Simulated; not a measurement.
Isolated molecules relaxed with PBE0-D4/def2-TZVP; ΔE leaves out vibrations. CBS: MP2 limit from def2 TZ/QZ plus the TZ coupled-cluster correction, frozen cores. Each species was taken in one conformer, which may not be the lowest.

Reaction (redistribution): `[SiH3]B1CN1` + `OC(F)[SiH2]S` → `FC([SiH3])[SiH2]S` + `OB1CN1`

```
             level  ΔE (eV)
CCSD(T)/def2-TZVPP    -1.36
    MP2/def2-QZVPP    -1.46
```

**Question.** What does CCSD(T)/CBS give? (Estimate.)

**Answer.** The program gave: -1.39 eV. The listed levels differ from it by 0.03, -0.07 eV.

Largest T1 diagnostic among the species: 0.014.

In def2-TZVPP, CCSD(T) changes the Hartree–Fock value by +0.15 eV (the triples alone add +0.03 eV) and MP2 changes it by +0.08 eV. From PBE to PBE0 (25 % exact exchange), in def2-TZVPP and without D4, ΔE moves by −0.07 eV.

CCSD(T)/CBS has its own doubt, a few kJ/mol and more with outer-core shells, so smaller differences from it don't rank the levels.

Wall-clock times of runs on species here: PBE0-D4/def2-TZVP vibrational analysis (2 runs), 75 s to 2.4 min each. They ran on 2 threads of Arm Neoverse V1. Shared hosts; development build.
